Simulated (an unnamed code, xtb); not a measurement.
**Two isomers of C3H6Be**

Structure a: `[BeH][C](=C)C`, a singlet. Structure b: `[BeH]/[CH]=C\C`, a singlet. Both are isolated molecules in the gas phase, relaxed with B3LYP/6-31G*.

Problem. Which of the two would you expect CCSD(T)/def2-TZVP electronic energies to favour?

Solution. Structure b; the calculation gives E(b) − E(a) = −1.89 kcal/mol.

The same difference at several levels:

| level | geometry | E(b) − E(a) (kcal/mol) | departure from the last row (kcal/mol) | job, with rough time for the two |
| --- | --- | --- | --- | --- |
| GFN2-xTB | GFN2-xTB | −1.72 | +0.17 | optimisation |
| HF/STO-3G | GFN2-xTB | −3.83 | −1.94 | single point, 0.76 s |
| r2SCAN-D4/def2-SVP | GFN2-xTB | −3.38 | −1.49 | single point, 6.9 s |
| B3LYP/6-31G* | B3LYP/6-31G* | −2.00 | −0.11 | optimisation, 72 s |
| HF/def2-TZVP | B3LYP/6-31G* | −2.45 | −0.56 | part of the CCSD(T) run |
| MP2/def2-TZVP | B3LYP/6-31G* | −1.83 | +0.06 | part of the CCSD(T) run |
| CCSD(T)/def2-TZVP | B3LYP/6-31G* | −1.89 |  | single point, 1.7 min |

As drawn, both hold the same kinds of bond in the same numbers.

None of the levels shown reverses the order. The largest departure from CCSD(T)/def2-TZVP is that of HF/STO-3G, 1.94 kcal/mol.

With harmonic frequencies from B3LYP/6-31G* (ideal gas, rigid rotor, one conformer each, 298.15 K, 1 atm): the zero-point term adds +0.13 kcal/mol; ΔH is −1.84 and ΔG −1.68 kcal/mol.

The correlated steps freeze 3 core orbitals; the last core shell of Be is correlated, in a basis made for valence electrons. Run with the unnamed code, xtb 6.7.1; the last row on 1 thread of Intel(R) Xeon(R) Processor @ 2.50GHz (Skylake/Cascade Lake) on a shared host.

Wall time of the runs with 10 atoms in the input: unnamed code (10 runs), 0.31 s to 4 min each. They ran on one thread of Intel Xeon at 2.5 GHz (Skylake/Cascade Lake). Each time covers all that its run computed. The machines were shared, and the unnamed code was a development build.
